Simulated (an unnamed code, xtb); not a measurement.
PBE against CCSD(T) for [SeH3]+, multiplicity 1. Each level is taken at its own relaxed geometries (xtb for GFN1-xTB, GFN2-xTB; the unnamed code for the rest; where no basis is named, def2-TZVP; correlated levels with the program's default frozen cores; DFT functionals carry a dispersion term only where D3 is named).

The structure compared is the lowest at CCSD(T) among those that both levels reach and that pass the checks made (modes over 15 cm⁻¹, clear bonding, no singlet with degenerate open orbitals and, where defined, T1 under 0.022 for singlets or 0.03 for open shells and <S²> within 0.1 of the pure value). Its geometry at PBE:

```xyz
4

Se     0.0000     0.0000    -0.4791
H      1.2381     0.0000     0.3571
H     -0.6190     1.0722     0.3571
H     -0.6190    -1.0722     0.3571
```
Charge +1, spin multiplicity 1.

```tsv
quantity	GFN1-xTB	GFN2-xTB	HF/STO-3G	HF	PBE	MP2/6-31G*	MP2	CCSD(T)
D3h saddle (trigonal planar; mode on H atoms) above the C3v minimum (kcal/mol)	-	-	32.1	37.9	37.9	39.7	36.7	?
mean Se–H bond (Å)	1.438	1.457	1.474	1.463	1.494	1.478	1.470	?
highest mode (cm⁻¹)	2402	2006	2821	2546	2308	2489	2478	?
harmonic zero-point energy (kcal/mol)	14.52	12.59	17.13	15.74	14.16	15.30	15.14	?
```

### Question
Estimate the withheld CCSD(T) values from the levels shown.

### Answer

- D3h saddle (trigonal planar; mode on H atoms) above the C3v minimum (kcal/mol), CCSD(T): 38.0
- mean Se–H bond (Å), CCSD(T): 1.478
- highest mode (cm⁻¹), CCSD(T): 2415
- harmonic zero-point energy (kcal/mol), CCSD(T): 14.83

PBE − CCSD(T): D3h saddle (trigonal planar; mode on H atoms) above the C3v minimum (kcal/mol) -0.1; mean Se–H bond (Å) +0.016; highest mode (cm⁻¹) -107; harmonic zero-point energy (kcal/mol) -0.67.

A dash: that level gave no like point that passes the checks.

Energy differences are electronic, without zero-point terms. The ab initio and DFT runs are restricted. Only some starts were tried; other isomers or loose complexes may lie lower. Modes are matched by rank, not by symmetry. 

CCSD(T) is a level with limits of its own, so these are differences from it and not errors. Atoms up to krypton are treated without relativity. Differences are taken before rounding.
Bonds are judged by distance (1.2 times the sum of covalent radii, 1.32 for bridging hydrogen, 1.5 where pieces are held stiffly; atoms across a flat four-ring of two O, N, S or halogen bridges, and doubly bridged s-block atoms, are not joined).
